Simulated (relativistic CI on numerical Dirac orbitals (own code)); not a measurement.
Calculated levels, Fm II

Calculated at this level of theory: Dirac-Coulomb-Breit CI, KLI orbitals optimised for each configuration, QED by a radiative potential, valence Slater integrals scaled by 0.85, P86 correlation energy added to each configuration (own radial code, finite nucleus).

CI space (outside the closed core [Rn]): 5f¹²7s, 5f¹³, 5f¹²7p, 5f¹¹7s², 5f¹²6d, 5f¹²7d, 5f¹¹7s6d, 5f¹¹6d², 5f¹²8s, 5f¹¹7s7p, 5f¹²8p, 5f¹²9s, 5f¹²6f, 5f¹²8d, 5f¹²9p, 5f¹¹7p², 5f¹²5g, 5f¹²7f, 5f¹²10s, 5f¹²9d, 5f¹¹7s8p, 5f¹¹7s8s, 5f¹¹7s9s, 5f¹¹8s², 5f¹¹7s8d, 5f¹¹7s10s. Double excitations out of closed p, d and f shells are left out; levels of such configurations are missing from the list, as are those of other unlisted configurations, and high levels can miss mixing partners.

```
No.       Configuration  Term     J  E (cm⁻¹)   %  Next component (%)  Landé g
  1          5f¹²(3H)7s    ⁴H  13/2       0.0  96                3 ²I    1.226
  2          5f¹²(3H)7s    ²H  11/2     949.5  65               31 ⁴H    1.098
  3             5f¹¹7s²   ⁴I°  15/2    3066.0  85              10 ²K°    1.185
  4          5f¹²(3F)7s    ⁴F   9/2    3484.7  62               33 ²G    1.242
  5          5f¹²(3F)7s    ²F   7/2    4097.4  41               36 ²G    1.041
  6             5f¹¹7s²   ²G°   9/2   12246.7  39              35 ⁴F°    1.144
  7          5f¹²(1D)7s    ²D   3/2   13000.6  46               40 ⁴F    0.711
  8          5f¹²(1D)7s    ²D   5/2   13053.6  46               21 ⁴F    1.168
  9          5f¹²(3H)7s    ⁴H  11/2   13536.2  67               32 ²H    1.119
 10          5f¹²(3H)7s    ⁴H   9/2   13655.6  67               31 ²H    0.952
 11  5f¹¹(4I°)7s<5I°>6d   ⁶G°  13/2   13680.5  69              16 ⁶H°    1.341
 12             5f¹¹7s²   ²H°  11/2   13933.5  48              22 ⁴G°    1.111
 13  5f¹¹(4I°)7s<5I°>6d   ⁶H°  15/2   14876.9  72              14 ⁶I°    1.299
 14             5f¹¹7s²   ⁴I°  13/2   15755.2  92               3 ²K°    1.102
 15  5f¹¹(4I°)7s<3I°>6d   ⁴G°  11/2   16505.0  36              23 ⁶G°    1.225
 16  5f¹¹(4I°)7s<5I°>6d   ⁶L°  19/2   16591.4  35              31 ⁴L°    1.185
 17          5f¹²(3F)7s    ⁴F   7/2   16978.3  35               32 ⁴H    0.961
 18  5f¹¹(4I°)7s<5I°>6d   ⁶I°  17/2   16982.9  27              22 ⁶K°    1.171
 19          5f¹²(1G)7s    ²G   9/2   16995.1  31               29 ⁴F    1.122
 20  5f¹¹(4I°)7s<5I°>6d   ⁶L°  21/2   17347.3  89              10 ⁴M°    1.227
 21             5f¹¹7s²   ²P°   3/2   17440.8  33              27 ²D°    1.274
 22  5f¹¹(4I°)7s<3I°>6d   ⁴H°  13/2   17675.1  38              16 ⁴I°    1.202
 23  5f¹¹(4I°)7s<5I°>6d   ⁶I°  17/2   17815.3  31              25 ²L°    1.144
 24          5f¹²(3F)7s    ⁴F   7/2   18035.0  45               45 ²F    1.153
 25          5f¹²(3F)7s    ⁴F   5/2   18185.3  53               45 ²F    0.953
 26  5f¹¹(4I°)7s<3I°>6d   ⁴K°  15/2   18989.0  26              20 ⁴I°    1.124
 27  5f¹¹(4I°)7s<5I°>6d   ⁶K°  19/2   19040.6  59              32 ⁴L°    1.217
 28          5f¹²(3H)6d    ⁴F   9/2   19722.9  78               11 ⁴G    1.293
 29                5f¹³   ²F°   7/2   19984.6  88      11 5f¹¹6d² ²F°    1.143
 30  5f¹¹(4I°)7s<3I°>6d   ⁴K°  17/2   20540.6  42              24 ⁶I°    1.186
```

Energies count from the lowest computed level; ° marks odd parity. Percentages are summed over parent terms; the parents shown are those of the largest component, closed shells are left out there, and <> holds an intermediate term.

The mean weight of the leading LS term, summed over parents, in these 30 levels is 55 %, and that of the leading jj configuration (from the same eigenvectors) 86 %, so jj coupling describes them better and the LS labels are nominal.

For a near-neutral ion this model can misplace configurations by up to about 10,000 cm⁻¹ (more where the count of f electrons changes) and terms by 10 to 25 % of their spread. Rates follow the energies as ν³ (E1, M1) or ν⁵ (E2), so they and the lifetimes can be off by large factors. The fine structure of a lone outer electron comes out too small, for d and f at times inverted, and misplaced configurations move strength between like terms.

LS names give the leading component of a level, which can be under half, so a name can repeat, a term be missing and a line seem to break the LS rules.

Timing: the calculation behind this took 5.7 s (wall time) on one thread of AMD EPYC 9B45 (Zen 5). The host was shared, so the time is rough.
